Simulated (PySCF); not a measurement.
Spectrum to structure. Computed with PySCF 2.14.0, density-fitted response routines, TDDFT wB97X-D/def2-SVPD, vertical, gas phase, core orbitals frozen in the response. Geometries: GFN2-xTB, one conformer each.

| state | E (eV) | f |
| --- | --- | --- |
| S1 | 3.87 | 0.0004 |
| S2 | 5.12 | 0.0017 |
| S3 | 5.22 | 0.035 |
| S4 | 5.61 | 0.189 |
| S5 | 6.52 | 0.0001 |
| S6 | 7.32 | 0.0003 |
| S7 | 7.45 | 0.104 |
| S8 | 7.71 | 0.100 |

Triplets computed (Tamm–Dancoff): 3.27, 3.39, 4.40 eV.

Task: Which candidate is it?
A. `[H]/N=C(\C=C)C(N)=O`
B. `CCC1=NN=CO1`
C. `C1CCNCC1`

Result: A. Its S1, at 3.87 eV, is the lowest among the candidates; the nearest of the others has S1 at 5.88 eV. S1 is HOMO→LUMO (92%). Löwdin shares by element: HOMO oxygen 49%, carbon 17% or more, nitrogen 17% or more (atoms not listed hold the other 17%); LUMO carbon 51% or more, nitrogen 24% or more (atoms not listed hold the other 25%). At the same level the other candidates give, for their lowest levels:
- `C1CCNCC1`: 6.24 eV (f 0.009); 6.92 eV (f 0.021); 7.23 eV (f 0.025); 7.49 eV (f 0.000); 8.05 eV (f 0.001); T1 6.10 eV; HOMO -8.06, LUMO 2.45 eV
- `CCc1nnco1`: 5.88 eV (f 0.000); 6.83 eV (f 0.242); 6.93 eV (f 0.016); 7.51 eV (f 0.000); 7.85 eV (f 0.046); T1 4.77 eV; HOMO -9.81, LUMO 1.38 eV

The values belong to the conformer `[H]/[N:4]=[C:3](\[CH:2]=[CH2:1])[C:5]([NH2:6])=[O:7]`: C1–C2–C3–N4 -2°, C2–C3–C5–N6 -179°, H–N6–C5–C3 0°, H–N6–C5–C3 180°.

Timing: 3 timed runs behind this (TDDFT wB97X-D/def2-SVPD; inputs of 13 to 17 atoms) took 35 to 66 s of wall time each, on one thread of Arm Neoverse V1 (where recorded). Some hosts were shared, so the times are rough.
